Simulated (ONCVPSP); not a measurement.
## How hard is this aluminium (Al) ONCV potential?

| Quantity | Value |
| --- | --- |
| Element | Al |
| Generator | ONCVPSP 4.0.1 |
| Type | optimised norm-conserving Vanderbilt (ONCV) |
| Functional | LDA (Perdew-Wang 92) |
| Relativity | scalar-relativistic |
| Frozen core | [Ne] |
| Valence charge | 3 |
| Reference configuration | 3s2 3p1 |
| Partial waves | 3s: rc 1.65 bohr, ncon 4, nbas 7, qcut 5.1 1/bohr, 3 projectors, debl 1.3 Ha; 3p: rc 2.50 bohr, ncon 5, nbas 8, qcut 2.7 1/bohr, 2 projectors, debl 1.5 Ha; d scattering state at 0.08 Ha: rc 2.45 bohr, ncon 3, nbas 6, qcut 4.1 1/bohr, 2 projectors, debl 1.3 Ha |
| Local potential | polynomial inside 1.65 bohr (lpopt 5, dvloc0 0 Ha) |
| Core correction | polynomial model core, fcfact 0.55 |

Task: For each optimised wave give the share of its norm inside rc, the residual kinetic energy above qcut (Ha) and the cutoffs (Ha) for errors of 10, 1, 0.1 and 0.01 mHa per electron.

Result:

```json
{"wave": "3s", "norm inside rc": "0.182", "residual KE": "1.2e-04", "10 mHa": "3.4", "1 mHa": "5.6", "0.1 mHa": "14.8", "0.01 mHa": "43.5"}
{"wave": "s projector 2", "norm inside rc": "0.185", "residual KE": "1.0e-03", "10 mHa": "7.7", "1 mHa": "13.1", "0.1 mHa": "51.3", "0.01 mHa": "64.7"}
{"wave": "s projector 3", "norm inside rc": "0.115", "residual KE": "3.8e-03", "10 mHa": "10.8", "1 mHa": "16.0", "0.1 mHa": "50.7", "0.01 mHa": "86.1"}
{"wave": "3p", "norm inside rc": "0.299", "residual KE": "1.1e-04", "10 mHa": "1.3", "1 mHa": "2.2", "0.1 mHa": "4.5", "0.01 mHa": "22.9"}
{"wave": "p projector 2", "norm inside rc": "0.164", "residual KE": "1.2e-03", "10 mHa": "2.9", "1 mHa": "4.5", "0.1 mHa": "12.2", "0.01 mHa": "34.4"}
{"wave": "d projector 1", "norm inside rc": "0.057", "residual KE": "1.0e-05", "10 mHa": "1.6", "1 mHa": "4.2", "0.1 mHa": "6.4", "0.01 mHa": "8.9"}
{"wave": "d projector 2", "norm inside rc": "0.200", "residual KE": "2.9e-03", "10 mHa": "7.0", "1 mHa": "9.8", "0.1 mHa": "26.4", "0.01 mHa": "36.4"}
```

The occupied waves need 5.6 Ha and 15 Ha for 1 and 0.1 mHa. The cutoffs count occupied waves only; projector 3 of the s channel, the hardest unoccupied one, needs 16 Ha at the loose tolerance. Note: ghosts flagged at negative energy: s at -110.0 eV; GHOST(+) flags only above 600 eV. A true bound ghost makes a file unfit for plane-wave use.

Run time: the ONCVPSP run behind this took 3.1 s on one thread (processor not recorded).
